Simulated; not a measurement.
Reactions of C4H6O (`C=CC(C)=O`).

Computed with an electronic-structure code on PBE0-D4/def2-TZVP structures; ΔE is electronic, products minus reactants. CCSD(T)/CBS adds triple-zeta CCSD(T) − MP2 to the extrapolated MP2 energy (def2 sets, frozen cores). This one scheme is used for every species. DFT in def2-TZVPP. One conformer a species, not always the lowest.

```json
{"reaction": "`C=CC(C)=O` + NH₃ → `CC(N)=O` + `C=C`", "CCSD/CBS(def2) (eV)": "-0.28", "ωB97X-V (eV)": "-0.37", "MP2/CBS(def2) (eV)": "-0.26", "PBE-D4 (eV)": "-0.36", "CCSD(T)/CBS(def2) (eV)": "-0.26"}
{"reaction": "`C=CC(C)=O` + H–F → `CC(=O)F` + `C=C`", "CCSD/CBS(def2) (eV)": "-0.04", "ωB97X-V (eV)": "-0.21", "MP2/CBS(def2) (eV)": "0.05", "PBE-D4 (eV)": "-0.15", "CCSD(T)/CBS(def2) (eV)": "-0.02"}
{"reaction": "`C=CC(C)=O` + `O[Si](O)(O)S` → `C=CS[Si](O)(O)O` + `CC=O`", "CCSD/CBS(def2) (eV)": "0.48", "ωB97X-V (eV)": "0.45", "MP2/CBS(def2) (eV)": "0.43", "PBE-D4 (eV)": "0.36", "CCSD(T)/CBS(def2) (eV)": "0.46"}
{"reaction": "`C=CC(C)=O` + HCl → `C=CC(=O)Cl` + CH₄", "CCSD/CBS(def2) (eV)": "0.02", "ωB97X-V (eV)": "-0.07", "MP2/CBS(def2) (eV)": "-0.09", "PBE-D4 (eV)": "-0.24", "CCSD(T)/CBS(def2) (eV)": "-0.03"}
{"reaction": "`C=CC(C)=O` → `CC1(O)C=C1`", "CCSD/CBS(def2) (eV)": "1.84", "ωB97X-V (eV)": "1.81", "MP2/CBS(def2) (eV)": "1.71", "PBE-D4 (eV)": "1.82", "CCSD(T)/CBS(def2) (eV)": "1.85"}
{"reaction": "`C=CC(C)=O` + `CCCCO` → `C=CC(=O)OCCCC` + CH₄", "CCSD/CBS(def2) (eV)": "-0.59", "ωB97X-V (eV)": "-0.72", "MP2/CBS(def2) (eV)": "-0.65", "PBE-D4 (eV)": "-0.71", "CCSD(T)/CBS(def2) (eV)": "-0.63"}
{"reaction": "`C=CC(C)=O` + `COC=O` → `C=CCOC=O` + `CC=O`", "CCSD/CBS(def2) (eV)": "0.26", "ωB97X-V (eV)": "0.27", "MP2/CBS(def2) (eV)": "0.30", "PBE-D4 (eV)": "0.30", "CCSD(T)/CBS(def2) (eV)": "0.28"}
```

Largest T1 diagnostic: 0.015, for `COC=O`.

Wall-clock times of runs on species here (2 to 21 atoms): PBE-D4/def2-TZVPP single point (17 runs), 0.2 to 9.5 s each on 2 to 5 threads, plus one NVIDIA H100 GPU for 2 of the runs; PBE0-D4/def2-TZVP vibrational analysis (15 runs), 1.2 s to 3.7 min each on 2 to 4 threads. They ran on various AMD EPYC, Arm Neoverse and Intel Xeon processors (where recorded). Some hosts and some GPUs were shared with other jobs. The program was a development build.
